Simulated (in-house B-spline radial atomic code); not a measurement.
Ionisation energies along the 34-electron series, configuration [Ar] 3d10 4s2 4p4, as differences of self-consistent energies. Dirac energy differences include first-order Breit, QED and recoil terms. NIST's values go from ground level to ground level; the uncertainty of those that are theory runs from under 0.1 % in few-electron ions to several per cent in heavy many-electron ones. Computed with a radial B-spline atomic code at the basis-set limit: Dirac-Hartree-Fock, average of the configuration, finite nuclei.

```json
{"ion": "Au45+", "configuration after": "[Ar] 3d10 4s2 4p3", "ionisation energy (eV)": "2427.7", "IE/(q+1)² (eV)": "1.1473", "Breit and QED recoil part (eV)": "-2.7304", "tabulated value (eV)": "2383", "tabulated kind": "tabulated theory", "computed minus tabulated (eV)": "44.7"}
{"ion": "Hg46+", "configuration after": "[Ar] 3d10 4s2 4p3", "ionisation energy (eV)": "?", "IE/(q+1)² (eV)": "?", "Breit and QED recoil part (eV)": "?", "tabulated value (eV)": "?", "tabulated kind": "tabulated theory", "computed minus tabulated (eV)": "?"}
{"ion": "Tl47+", "configuration after": "[Ar] 3d10 4s2 4p3", "ionisation energy (eV)": "?", "IE/(q+1)² (eV)": "?", "Breit and QED recoil part (eV)": "?", "tabulated value (eV)": "?", "tabulated kind": "tabulated theory", "computed minus tabulated (eV)": "?"}
{"ion": "Pb48+", "configuration after": "[Ar] 3d10 4s2 4p3", "ionisation energy (eV)": "2725.9", "IE/(q+1)² (eV)": "1.1353", "Breit and QED recoil part (eV)": "-3.2256", "tabulated value (eV)": "2671", "tabulated kind": "tabulated theory", "computed minus tabulated (eV)": "54.9"}
{"ion": "Bi49+", "configuration after": "[Ar] 3d10 4s2 4p3", "ionisation energy (eV)": "2829.4", "IE/(q+1)² (eV)": "1.1317", "Breit and QED recoil part (eV)": "-3.4043", "tabulated value (eV)": "2771", "tabulated kind": "tabulated theory", "computed minus tabulated (eV)": "58.4"}
{"ion": "Po50+", "configuration after": "[Ar] 3d10 4s2 4p3", "ionisation energy (eV)": "2934.9", "IE/(q+1)² (eV)": "1.1284", "Breit and QED recoil part (eV)": "-3.5901", "tabulated value (eV)": "2873", "tabulated kind": "tabulated theory", "computed minus tabulated (eV)": "61.9"}
```

(1) Fill in the row of Hg46+.

(2) Fill in the row of Tl47+.

Where a p, d or f electron is removed, the computed value is a mean over both j, so part of the spin-orbit splitting enters the gap to the tabulated one, beside averaging over terms, missing correlation and the tabulated value's own uncertainty.

## Answers

(1) ionisation energy (eV): 2525.0; IE/(q+1)² (eV): 1.1431; Breit and QED recoil part (eV): -2.8889; tabulated value (eV): 2478; computed minus tabulated (eV): 47.0.

(2) ionisation energy (eV): 2624.4; IE/(q+1)² (eV): 1.1391; Breit and QED recoil part (eV): -3.0539; tabulated value (eV): 2574; computed minus tabulated (eV): 50.4.

Run times: 12 timed runs behind this took 0.49 to 1.2 s of wall time each (median 0.58 s), on one thread (processor not recorded).
